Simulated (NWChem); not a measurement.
Molecule: AlH$_{4}$O$_{3}$F; SMILES of its parts O.[F][Al]([OH])[OH]

```xyz
9

Al     0.0078     0.2472     0.1150
F      1.3909    -0.0947     1.0091
O     -0.2181     1.8419    -0.4416
H      0.4626     2.5141    -0.4039
O     -1.3893    -0.7266     0.3960
H     -2.2103    -0.4261     0.7843
O      0.4358    -1.0293    -1.3237
H     -0.3520    -1.5875    -1.1712
H      1.2083    -1.5475    -1.0557
```
Atoms are numbered in this order, from 1.

Program: NWChem. Pople sets run with spherical d functions. All runs use the structure optimised with PBE0/def2-SVP. Vzz is the largest principal value of the second derivative of the potential at the nucleus (NWChem prints the opposite sign); η is the asymmetry. Non-relativistic.

```json
[
 {"level": "CAM-B3LYP/def2-SVP", "Vzz Al1 (a.u.)": "0.572", "η Al1": "0.28", "Vzz O3 (a.u.)": "1.430", "η O3": "0.22", "Vzz O5 (a.u.)": "1.418", "η O5": "0.37", "Vzz O7 (a.u.)": "-1.464", "η O7": "0.79"},
 {"level": "CAM-B3LYP/6-31G*", "Vzz Al1 (a.u.)": "0.572", "η Al1": "0.28", "Vzz O3 (a.u.)": "1.389", "η O3": "0.24", "Vzz O5 (a.u.)": "1.378", "η O5": "0.38", "Vzz O7 (a.u.)": "-1.407", "η O7": "0.78"},
 {"level": "B3LYP/6-31G*", "Vzz Al1 (a.u.)": "0.556", "η Al1": "0.28", "Vzz O3 (a.u.)": "1.395", "η O3": "0.24", "Vzz O5 (a.u.)": "1.383", "η O5": "0.38", "Vzz O7 (a.u.)": "-1.422", "η O7": "0.77"},
 {"level": "B3LYP/def2-SVP", "Vzz Al1 (a.u.)": "0.556", "η Al1": "0.28", "Vzz O3 (a.u.)": "1.436", "η O3": "0.22", "Vzz O5 (a.u.)": "1.423", "η O5": "0.37", "Vzz O7 (a.u.)": "-1.479", "η O7": "0.78"}
]
```
